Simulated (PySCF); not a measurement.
The aim was a calculation of BBrClF (SMILES FB(Cl)Br), singlet, at a GFN2-xTB geometry with PBE0/6-31G, IEF-PCM(water) in PySCF.

PySCF was given this input:
```python
from pyscf import gto, scf, dft, solvent

mol = gto.M(
    atom='''
B    -0.635306    0.090602   -0.262852
F    -1.721396   -0.651233   -0.320833
Cl   -0.659436    1.656328   -0.954701
Br    0.853700   -0.649985    0.583762
''',
    basis='6-31g',
    charge=0,
    spin=0,
    verbose=4,
)

mf = dft.RKS(mol)
mf.xc = 'pbe0'
mf = mf.PCM()
mf.with_solvent.method = 'IEF-PCM'
mf.with_solvent.eps = 1.78
mf.kernel()
```

Output, abridged:

```
PySCF version 2.14.0

[INPUT] verbose = 4
[INPUT] num. atoms = 4
[INPUT] num. electrons = 66
[INPUT] charge = 0
[INPUT] spin (= nelec alpha-beta = 2S) = 0
[INPUT] symmetry False subgroup None
[INPUT] Mole.unit = angstrom
[INPUT] Symbol           X                Y                Z      unit          X                Y                Z       unit  Magmom
[INPUT]  1 B     -0.635306000000   0.090602000000  -0.262852000000 AA   -1.200554345293   0.171212966338  -0.496718291294 Bohr   0.0
[INPUT]  2 F     -1.721396000000  -0.651233000000  -0.320833000000 AA   -3.252966991922  -1.230652013279  -0.606286501723 Bohr   0.0
[INPUT]  3 Cl    -0.659436000000   1.656328000000  -0.954701000000 AA   -1.246153436679   3.130006292449  -1.804123420848 Bohr   0.0
[INPUT]  4 Br     0.853700000000  -0.649985000000   0.583762000000 AA    1.613259192541  -1.228293635075   1.103150301928 Bohr   0.0

nuclear repulsion = 285.674856291108
number of shells = 28
number of NR pGTOs = 180
number of NR cGTOs = 58
basis = 6-31g
ecp = {}

******** <class 'pyscf.solvent._attach_solvent.PCMRKS'> ********
method = PCMRKS
initial guess = minao
damping factor = 0
level_shift factor = 0
DIIS = <class 'pyscf.scf.diis.CDIIS'>
diis_start_cycle = 1
diis_space = 8
diis_damp = 0
SCF conv_tol = 1e-09
SCF conv_tol_grad = None
SCF max_cycles = 50
direct_scf = True
direct_scf_tol = 1e-13
XC library pyscf.dft.libxc version 7.1.2
    S. Lehtola, C. Steigemann, M. J. T. Oliveira, and M. A. L. Marques,  SoftwareX 7, 1–5 (2018)
XC functionals = pbe0
    C. Adamo and V. Barone,  J. Chem. Phys. 110, 6158 (1999)
    M. Ernzerhof and G. E. Scuseria,  J. Chem. Phys. 110, 5029 (1999)
radial grids:
    Treutler-Ahlrichs [JCP 102, 346 (1995); DOI:10.1063/1.469408] (M4) radial grids

becke partition: Becke, JCP 88, 2547 (1988); DOI:10.1063/1.454033
pruning grids: <function nwchem_prune>
grids dens level: 3
symmetrized grids: False
atomic radii adjust function: <function treutler_atomic_radii_adjust>
small_rho_cutoff = 0
******** <class 'pyscf.solvent.pcm.PCM'> (In testing) ********

WARN: PCM is an experimental feature. It is still in testing.
Features and APIs may be changed in the future.

lebedev_order = 29 (302 grids per sphere)
eps = 1.78
frozen = False
Set gradient conv threshold to 3.16228e-05
Initial guess from minao.
tot grids = 67616
PCM E_diel = -0.000160746525721368
Solvent Energy = -0.000160746525721368
init E= -3157.63877452632
  HOMO = -0.339328999326215  LUMO = -0.0384757299937064  gap/eV = 8.18663
PCM E_diel = -0.00191523310949651
Solvent Energy = -0.00191523310949651
cycle= 1 E= -3158.08075531357  delta_E= -0.442  |g|= 0.555  |ddm|= 2.23
  HOMO = -0.317862133081134  LUMO = -0.0814136789477118  gap/eV = 6.43409
PCM E_diel = -0.000277310173074764
Solvent Energy = -0.000277310173074764
cycle= 2 E= -3158.01477266741  delta_E= 0.066  |g|= 0.848  |ddm|= 1.27
  HOMO = -0.326037217700517  LUMO = -0.0488264833165419  gap/eV = 7.54329
PCM E_diel = -0.00066815762254365
Solvent Energy = -0.00066815762254365
cycle= 3 E= -3158.14844414672  delta_E= -0.134  |g|= 0.0726  |ddm|= 0.689
  HOMO = -0.330526567415178  LUMO = -0.0421660243801427  gap/eV = 7.84669
PCM E_diel = -0.000676216512016425
Solvent Energy = -0.000676216512016425
cycle= 4 E= -3158.1495320837  delta_E= -0.00109  |g|= 0.0149  |ddm|= 0.104
  HOMO = -0.3301604929535  LUMO = -0.0437705048874832  gap/eV = 7.79307
PCM E_diel = -0.000663746120674074
Solvent Energy = -0.000663746120674074
cycle= 5 E= -3158.14958063238  delta_E= -4.85e-05  |g|= 0.00253  |ddm|= 0.0187
  HOMO = -0.330060298683686  LUMO = -0.0432131872401844  gap/eV = 7.80551
PCM E_diel = -0.000667823328407842
Solvent Energy = -0.000667823328407842
cycle= 6 E= -3158.14958220752  delta_E= -1.58e-06  |g|= 0.000407  |ddm|= 0.00364
  HOMO = -0.330047886899051  LUMO = -0.0432707527358374  gap/eV = 7.80360
PCM E_diel = -0.000667678169324512
Solvent Energy = -0.000667678169324512
cycle= 7 E= -3158.14958225006  delta_E= -4.25e-08  |g|= 4.91e-05  |ddm|= 0.000858
  HOMO = -0.330058669091124  LUMO = -0.0432746380587061  gap/eV = 7.80379
PCM E_diel = -0.000667641103114879
Solvent Energy = -0.000667641103114879
cycle= 8 E= -3158.14958225058  delta_E= -5.28e-10  |g|= 1.61e-05  |ddm|= 9.55e-05
  HOMO = -0.330054196594492  LUMO = -0.0432733187207868  gap/eV = 7.80371
PCM E_diel = -0.000667650105492598
Solvent Energy = -0.000667650105492598
Extra cycle  E= -3158.14958225059  delta_E= -9.55e-12  |g|= 1.76e-05  |ddm|= 5.35e-05
converged SCF energy = -3158.14958225059
```

Task: What went wrong, and how is it mended?

Result: The optical dielectric constant of water was typed for the static one. The run ends without an error, but with the wrong result: -3158.14958 Eh against -3158.15097 Eh for the correct input (0.87 kcal/mol). Mend: 78.3553.
```diff
 mf.with_solvent.method = 'IEF-PCM'
-mf.with_solvent.eps = 1.78
+mf.with_solvent.eps = 78.3553
 mf.kernel()
```
